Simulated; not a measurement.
**Reading a saddle point**

A first-order saddle point of GaH$_{4}$F, closed shell, PBE0-D4/def2-TZVP, with one imaginary mode of 1009i cm⁻¹:

```csv
atom,x (Å),y (Å),z (Å)
Ga1,-0.4156,-0.2656,-0.3819
F2,0.4074,-0.1426,1.4556
H3,0.1128,-1.5520,-1.0693
H4,-1.8120,0.4088,-0.3382
H5,0.8493,0.5910,0.6510
H6,0.8582,0.9606,-0.3171
```

Program: an electronic-structure code. Basis: def2-TZVPP and def2-QZVPP. Cores are frozen in the correlated methods. Filled d shells of the heavier atoms are correlated. The def2 sets are not built for correlating such inner shells, so the correlated values are less sure here. Extrapolation: Hartree–Fock as exp(−7.88 √X), correlation as X^−2.97.

Problem. Which contacts change along the imaginary mode, and what lies on either side? (Judge from chemistry; the calculation decides.)

Solution. Computed: The step is GaH₂F ([F][GaH2]) + H₂ → GaH₃ + HF, with the molecules in contact on both sides. Shortening one way: Ga1–H6, F2–H5; lengthening the same way: Ga1–F2, H5–H6.
```csv
pair,one side (Å),saddle (Å),other side (Å)
Ga1–H6,2.51,1.77,1.58
F2–H5,2.64,1.18,0.93
Ga1–F2,1.76,2.02,2.35
H5–H6,0.75,1.04,2.42
```

Problem. Which side is lower, and how far does the saddle lie above each? (Judge from chemistry; the value comes from the calculation.)

Solution. The calculation gives: The side with Ga1–F2, H5–H6 short is lower by 62.0 kJ/mol; the saddle lies 108.7 kJ/mol above it and 46.7 kJ/mol above the other (CCSD(T) at an estimated basis limit (MP2 extrapolated from triple and quadruple zeta, plus CCSD(T) − MP2 in triple zeta); electronic energies).

The T1 diagnostic stays at or below 0.014.

Labels in which every atom is bracketed show which atoms are joined, not bond orders.

For scale, one of the runs: CCSD(T)/def2-TZVPP, 135 basis functions, launched by `dft run in.yaml --threads 2 --pin off --events-out ev --progress --plain --max-ram 4352MiB`. Hardware: 2 CPU threads of an Arm Neoverse V1, shared host. Wall time 14 s; peak host memory 0.72 GiB.
